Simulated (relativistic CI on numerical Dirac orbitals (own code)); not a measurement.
Computed by Dirac-Coulomb-Breit CI, orbitals from a KLI potential per configuration, model QED (radiative potential, 1s self-energy scaled to tabulated hydrogen-like ionisation energies), unscaled Slater integrals (own radial code, finite nucleus).

The strongest absorption lines from the ground level of an ion, among the configurations computed and to levels below about 319 eV (vacuum wavelength in nm, gf): 3.8835 (0.081), 3.8870 (0.037), 3.8968 (0.46), 3.9014 (0.35), 3.9230 (0.18), 3.9248 (0.26), 3.9620 (0.034), 4.0117 (0.027).

(1) Which ion is it?
A. Cf49+
B. Th39+
C. Th41+
D. Rn37+

Results:

(1) C. Th41+ has 49 electrons and the ground level 4s2 4p6 4d10 4f3 4I°_9/2; the strongest line goes to 4s2 4p6 4d9 4f4 4I_9/2. The pattern of lines fixes the number of electrons, and along that sequence the line energies rise steadily with the charge (about as its square where n changes within one kind of shell, about linearly where n is kept but much faster in heavy ions where fine structure, which grows about as Z⁴, sets the gap, and irregularly where shells cross), which fixes Z. Configurations outside the model, such as inner-shell arrays, can give stronger lines. At this charge energies of transitions that change n are usually good to better than 1 %, and those within a shell (Δn = 0) to a few per cent.

LS names give the leading component of a level, which can be under half, so a name can repeat, a term be missing and a line seem to break the LS rules.

The calculation behind this took 2.8 s of wall time on one thread (processor not recorded).
